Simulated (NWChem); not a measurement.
Species: GaH₄OCl; SMILES of its parts O.[Cl][GaH2]

```xyz
7

Ga     0.5319    -0.5054     0.0051
H      0.8906    -1.0379    -1.4246
H      1.0556    -0.9929     1.3905
Cl    -0.1361     1.6141     0.0014
O     -1.5449    -1.0284     0.0645
H     -1.8930    -0.1188     0.1062
H     -1.8675    -1.3957    -0.7694
```
Atoms are numbered in this order, from 1.

Program: NWChem. Medium grid unless said otherwise, to which SCAN and Minnesota functionals are sensitive. The geometry was optimised at PBE0/def2-SVP. Level r2SCAN/def2-SVPD: energy and gradient; each run changes one setting, and changes count from the defaults (medium grid, exact Coulomb integrals, symmetry on).

### Question
Which setting moves the energy most, and by about how much (tight SCF thresholds and tolerances; extra-fine grid; defaults; coarse grid; Coulomb fitting, Weigend set)?

### Answer
Coulomb fitting, Weigend set, by about 400 μHa.
| setting | size of the energy change (μHa) | largest change of a gradient component (μHa/bohr) | time, defaults = 1 (rough) |
|---|---|---|---|
| defaults | < 10 | < 30 | about 1 |
| tight SCF thresholds and tolerances | < 10 | < 30 | about 1 |
| Coulomb fitting, Weigend set | 400 | 60 | 0.3 |
| extra-fine grid | 20 | 200 | 2 |
| coarse grid | 20 | 600 | about 1 |
